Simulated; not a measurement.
Re V, configuration [Xe] 4f14 5d3.

Method: Dirac Kohn-Sham, PBEsol, spin-unpolarised, spherical densities, point nucleus; open shells fill j = l - 1/2 first; computed with a radial shooting solver on a logarithmic mesh with Libxc functionals.

Energy parts (eV):
| part | energy |
|---|---|
| total | -454691.64 |
| kinetic | 514301.19 |
| electron-nucleus | -1134669.75 |
| Hartree | 174566.70 |
| exchange-correlation | -8889.78 |

Orbitals (lengths in bohr, moments of r in powers of bohr):
orbital	occ.	eigenvalue (eV)	<1/r>	<r^2>
1s1/2	2	-71581.65	88.79	0.0004480
2s1/2	2	-12439.15	21.64	0.006819
2p1/2	2	-11904.10	21.60	0.004861
2p3/2	4	-10465.06	18.04	0.006059
3s1/2	2	-2913.542	7.943	0.04449
3p1/2	2	-2674.906	7.857	0.04077
3p3/2	4	-2362.419	6.934	0.04733
3d3/2	4	-1961.863	6.830	0.03660
3d5/2	6	-1894.017	6.614	0.03840
4s1/2	2	-642.7518	3.343	0.2193
4p1/2	2	-543.2638	3.233	0.2257
4p3/2	4	-470.2698	2.911	0.2607
4d3/2	4	-307.0128	2.699	0.2823
4d5/2	6	-293.5265	2.622	0.2953
4f5/2	6	-87.9165	2.183	0.4088
4f7/2	8	-85.3971	2.152	0.4215
5s1/2	2	-128.9444	1.315	1.189
5p1/2	2	-98.5272	1.192	1.418
5p3/2	4	-87.1349	1.083	1.660
5d3/2	3	-46.3307	0.8160	2.849
5d5/2	0	-45.0906	0.7945	2.985

The highest occupied level is 5d3/2 at -46.331 eV. The density falls to 0.001 e/bohr^3 at r = 3.16 bohr. Summed over all electrons, <r^2> = 31.85 bohr^2, which gives a Langevin (diamagnetic) susceptibility term of -25.2 x 10^-6 cm^3/mol.

Run time: the run behind this took 0.25 s of wall time on one thread of Arm Neoverse N1. The host was shared with other jobs, which can slow a run.
